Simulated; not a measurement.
Results of a calculation; reference values are marked as such.
Excited configurations of Ra48+: one electron is placed in a higher orbital outside [Kr] 4d3. The ground configuration is [Kr] 4d4. Level of theory: scalar-relativistic Kohn-Sham, r2SCAN, spin-polarised, spherical densities, finite nucleus; open shells are filled with parallel spins first (spin-orbit coupling, left out, can overturn this in heavy ions); meta-GGA in the generalised Kohn-Sham scheme; Fermi nuclear charge, rms radius 5.7211 fm (a radial shooting solver on a logarithmic mesh with Libxc functionals). Excitation = E - E(ground); binding = E(ion) - E, where the ion is the core of charge +49; n* = 49/sqrt(2 binding) in atomic units. These energies are relativistic, and a one-electron ion of charge +49 with no core already has n* below n in this formula (scalar-relativistic equation, point nucleus: 4f 3.994, 5s 4.944, 5p 4.967, 5d 4.984, 6s 5.942, 6p 5.965, 6d 5.982, 7s 6.941, 7p 6.964, 7d 6.981). The quantum defect is therefore taken as that value minus n*, so that it holds no relativistic shift of the bare ion.

| outer orbital | excitation (eV) | binding (eV) | quantum defect | eigenvalue (eV) | <r> (bohr) |
|---|---|---|---|---|---|
| 4f | 285.67 | 2360.9 | 0.274 | -2324.4 | 0.3028 |
| 5s | 791.96 | 1854.6 | 0.747 | -1838.9 | 0.5440 |
| 5p | 932.98 | 1713.6 | 0.601 | -1698.4 | 0.5697 |
| 5d | 1075.9 | 1570.7 | 0.423 | -1555.0 | 0.5819 |
| 6s | 1438.8 | 1207.8 | 0.741 | -1198.0 | 0.8331 |
| 6p | 1515.1 | 1131.5 | 0.592 | -1122.2 | 0.8689 |
| 6d | 1593.4 | 1053.1 | 0.413 | -1043.4 | 0.8929 |
| 7s | 1797.5 | 849.05 | 0.738 | -842.38 | 1.183 |
| 7p | 1843.1 | 803.46 | 0.588 | -797.07 | 1.229 |
| 7d | 1890.4 | 756.17 | 0.408 | -749.57 | 1.265 |

The Delta-SCF ionisation energy is 2646.6 eV (NIST Atomic Spectra Database: 2662 eV, theoretical). Self-interaction in the functional shifts the binding energies and quantum defects, so they are the method's values and not measured ones. Open shells are spherical and high-spin; term and fine-structure splittings are not resolved. Spin-orbit splitting is averaged out at the scalar-relativistic level.

Timing: 12 timed runs behind this took 0.2 to 0.25 s of wall time each (median 0.22 s), on one thread (processor not recorded).
